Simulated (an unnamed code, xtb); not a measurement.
# Ranking isomers of C4H5Cl2N

4 gas-phase structures of C4H5Cl2N, from a drawn sample of its isomers (lower ones may exist). Each was relaxed with GFN2-xTB; where two conformers were screened, the lower at r2SCAN-D4/def2-SVP is listed:

A. `N#CC[C@H](Cl)CCl`, a singlet
B. `N#CCCC(Cl)Cl`, a singlet
C. `C=N/C=C/C(Cl)Cl`, a singlet
D. `[H]/N=C\C(Cl)(Cl)C=C`, a singlet

**Question.** Which do you expect lowest at r2SCAN-D4/def2-SVP, and how would the others follow?

**Answer.** Calculated order at r2SCAN-D4/def2-SVP: A (0.0), B (1.3), D (24.0), C (24.2) kcal/mol. Less than 1 kcal/mol parts D and C, so the order within that pair means little.

Energies above the lowest of each column, in kcal/mol; the last columns are at PBE-D3(BJ)/def2-SVP geometries and were run for some of them only (a dash: not run or not comparable):

| structure | GFN2-xTB | HF/STO-3G | r2SCAN-D4/def2-SVP | PBE-D3(BJ)/def2-SVP | CCSD(T)/def2-SVP + ΔMP2/def2-TZVPP |
| --- | --- | --- | --- | --- | --- |
| A | 0.0 | 0.0 | 0.0 | 0.0 | 0.0 |
| B | 0.1 | 2.1 | 1.3 | 0.7 | 2.4 |
| D | 18.7 | 56.6 | 24.0 | 21.4 | 26.6 |
| C | 14.5 | 52.6 | 24.2 | – | – |

Every level run on A puts it lowest or level with the lowest. Flexible structures stand in one conformer each, not always the lowest. Frequencies (GFN2-xTB) were run for A, B, D alone. ΔMP2 is the change of the MP2 energy from the smaller to the larger basis.

Over these structures GFN2-xTB departs from r2SCAN-D4/def2-SVP by 3.5 kcal/mol on average once a common shift is removed. The r2SCAN-D4/def2-SVP energy: about 1.8 s on a shared host (unnamed code).

Hardware used for the timed runs behind this: 4 threads of Arm Neoverse V1. The machines were shared, and the unnamed code was a development build.
